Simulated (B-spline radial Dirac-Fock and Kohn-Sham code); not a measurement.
Radiative decay of the M5 hole in Hs⁴⁺

System: Hs⁴⁺ in the configuration [Rn] 5f14 6d4 (predicted ground configuration).

Input of the calculation (task.json; shells as n, l, electrons):

```json
{"items": [{
  "Z": 108,
  "q": 4,
  "cfg": [[1, 0, 2], [2, 0, 2], [2, 1, 6], [3, 0, 2], [3, 1, 6], [3, 2, 10], [4, 0, 2], [4, 1, 6], [4, 2, 10], [4, 3, 14], [5, 0, 2], [5, 1, 6], [5, 2, 10], [5, 3, 14], [6, 0, 2], [6, 1, 6], [6, 2, 4]],
  "A": 269,
  "rrms": 5.9666,
  "do": ["binding", "quiet", "decay"],
  "holes": ["K", "L1", "L2", "L3", "M1", "M2", "M3", "M4", "M5", "N1", "N2", "N3", "N4", "N5", "N6", "N7"]
}]}
```

Command: `python xray_run.py task.json out`

Model: a relativistic independent-particle model: LDA orbitals of the hole state, radiative multipoles to third order, Auger rates from the Coulomb interaction with a continuum orbital, Dirac-Fock energies. Program: a radial atomic solver.

```tsv
line	multipole	energy (eV)	rate (s⁻¹)	share (%)
Mζ1	E1	3777.8	1.71e+13	2.38
Mα2	E1	4716.8	2.94e+13	4.09
Mα1	E1	4745.0	5.77e+14	80.3
M5-O3	E1	5183.9	4.44e+12	0.619
M5-O6	E1	5536.4	4.33e+12	0.603
M5-O7	E1	5540.8	8.52e+13	11.9
M5-P3	E1	5541.9	8.21e+11	0.114
```

The listed lines hold 100.0 % of the radiative rate. The radiative width is 0.473 eV in the length form and 0.474 eV in the velocity form; the two differ because the transition energies are not eigenvalue differences of the potential that gave the orbitals.
